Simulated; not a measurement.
The mean radii <r> (bohr) of the occupied orbitals of an atom or ion are listed with their occupations. All-electron calculation, scalar-relativistic Kohn-Sham, OLYP, spin-polarised, spherical densities, finite nucleus; Fermi nuclear charge, rms radius of each element as measured or else 0.836 A^(1/3) + 0.57 fm. Program: a radial shooting solver on a logarithmic mesh with Libxc functionals.

orbital  occ.       <r>
1s          2  0.009811
2s          2   0.04119
2p          6   0.04156
3s          2    0.1076
3p          6    0.1173
3d         10    0.1082
4s          2    0.2294
4p          6    0.2577
4d         10    0.2661
4f         14    0.2525
5s          2    0.4528
5p          6    0.5243
5d         10    0.5916
6s          2    0.9262
5f         14    0.7081
6p          6     1.165
7s          2     2.455
6d         10     1.741

Name the element and its charge. Open shells, if any, are filled with parallel spins first.

Answer. Z = 112, copernicium, charge 0: Cn in [Rn] 5f14 6d10 7s2. The 1s radius gives Z: for a bare nucleus <r> = (2 gamma + 1)/(2Z) with gamma = sqrt(1 - (Z/c)^2), 0.009609 bohr for Z = 112, and screening makes it slightly larger (0.009811 here). The occupations add up to 112, and the charge is Z minus that.

Time and hardware: the calculation behind this took 0.4 s on one thread (processor not recorded).
